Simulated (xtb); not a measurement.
xtb input (GFN1-xTB):

```bash
xtb mol.xyz --gfn 1 --sp --chrg 0 --uhf 0
```
mol.xyz:
```
2

Rb    -0.00000000    -0.00000000    -0.46082120
F      0.00000000     0.00000000     1.89448715
```

End of the output:

```
         :::::::::::::::::::::::::::::::::::::::::::::::::::::
         ::                     SUMMARY                     ::
         :::::::::::::::::::::::::::::::::::::::::::::::::::::
         :: total energy              -5.456724517428 Eh    ::
         :: gradient norm              0.014589661694 Eh/a0 ::
         :: HOMO-LUMO gap              0.801123933425 eV    ::
         ::.................................................::
         :: SCC energy                -5.457584382903 Eh    ::
         :: -> electrostatic           0.098119616494 Eh    ::
         :: repulsion energy           0.000964784411 Eh    ::
Note: The following floating-point exceptions are signalling: IEEE_DENORMAL
normal termination of xtb
         :: dispersion energy         -0.000104918936 Eh    ::
         :: halogen bond corr.         0.000000000000 Eh    ::
         :: add. restraining           0.000000000000 Eh    ::
         :: total charge              -0.000000000000 e     ::
         :::::::::::::::::::::::::::::::::::::::::::::::::::::

           -------------------------------------------------
          |                Property Printout                |
           -------------------------------------------------

    * Orbital Energies and Occupations

         #    Occupation            Energy/Eh            Energy/eV
      -------------------------------------------------------------
         1        2.0000           -0.6284378             -17.1007
         2        2.0000           -0.3501281              -9.5275
         3        2.0000           -0.3501281              -9.5275
         4        2.0000           -0.3450826              -9.3902 (HOMO)
         5        0.0000           -0.3156418              -8.5891 (LUMO)
         6                         -0.2011912              -5.4747
         7                         -0.2011912              -5.4747
         8                         -0.1289801              -3.5097
      -------------------------------------------------------------
                  HL-Gap            0.0294408 Eh            0.8011 eV
             Fermi-level           -0.3303575 Eh           -8.9895 eV

  Mulliken/CM5 charges         n(s)   n(p)   n(d)
     1Rb    0.61402  0.80545   0.035  0.351  0.000
     2F    -0.61402 -0.80545   1.833  5.781  0.000

Wiberg/Mayer (AO) data.
largest (>0.10) Wiberg bond orders for each atom

 ---------------------------------------------------------------------------
     #   Z sym  total        # sym  WBO       # sym  WBO       # sym  WBO
 ---------------------------------------------------------------------------
     1  37 Rb   0.724 --     2 F    0.724
     2   9 F    0.724 --     1 Rb   0.724
 ---------------------------------------------------------------------------

Topologies differ in total number of bonds
Writing topology from bond orders to xtbtopo.mol

 dipole moment from electron density (au)
     X       Y       Z
   0.0000  -0.0000  -3.4478  total (Debye):    8.763

           -------------------------------------------------
          | TOTAL ENERGY               -5.456724517428 Eh   |
          | GRADIENT NORM               0.014589661694 Eh/α |
          | HOMO-LUMO GAP               0.801123933425 eV   |
           -------------------------------------------------

------------------------------------------------------------------------
------------------------------------------------------------------------
 total:
 SCF:
```
